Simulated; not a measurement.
CH6GeNO (`C[O][GeH][NH2]`) radical. The species carries charge 0 and has multiplicity 2.

```xyz
10

C    -0.6540    0.9522    1.4268
O    -0.3309    0.6873    0.0844
Ge   -0.1268   -0.9893   -0.4907
N     0.9493   -0.7072   -1.9562
H    -1.4993    1.6456    1.4707
H    -0.9294    0.0518    1.9913
H     0.2006    1.4154    1.9324
H     0.6850   -1.7764    0.6032
H     0.9567   -1.4500   -2.6420
H     0.7488    0.1705   -2.4198
```

(1) What are the harmonic wavenumbers in cm⁻¹ at PBE0-D4/def2-TZVP (finite differences of forces, unscaled)? (Best estimate.)

(2) Is this a minimum?

## Answers

(1) Computed: 95i, 53, 133, 190, 276, 553, 608, 630, 643, 702, 859, 1123, 1173, 1208, 1478, 1483, 1501, 1565, 1931, 3000, 3065, 3087, 3549, 3650.

(2) No: 1 imaginary mode, so it is a saddle point.

Wall-clock time of a run on this molecule: PBE0-D4/def2-TZVP vibrational analysis, 71 s. It ran on one NVIDIA H100 GPU, with 2 threads of AMD EPYC 7R13. Shared host and GPU; development build.
